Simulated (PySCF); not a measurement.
Series: lone-pair M6O8 cages. Isolated molecules, 0 K electronic values unless said otherwise. Each species was relaxed from one start; no search for lower structures was made at this level. In the def2 sets, heavy atoms carry core potentials. Strings in code marks are SMILES.

Calculation: B3LYP-D3(BJ)/def2-SVP // PBE0-D3(BJ)/def2-SVP run with PySCF. B3LYP has the VWN-RPA correlation part, as in Gaussian. 

| species | HOMO–LUMO gap (eV) | LUMO (eV) |
|---|---|---|
| Sn6O4(OH)4 | 5.44 | -0.57 |
| Sn6O4(OCH3)4 | ? | -0.55 |
| Pb6O4(OH)4 | ? | -0.34 |
| [Bi6O8]2+ | 5.51 | -8.97 |

Q: What belongs in the gaps?

A: 
- Sn6O4(OCH3)4, HOMO–LUMO gap (eV): 5.53
- Pb6O4(OH)4, HOMO–LUMO gap (eV): 5.53
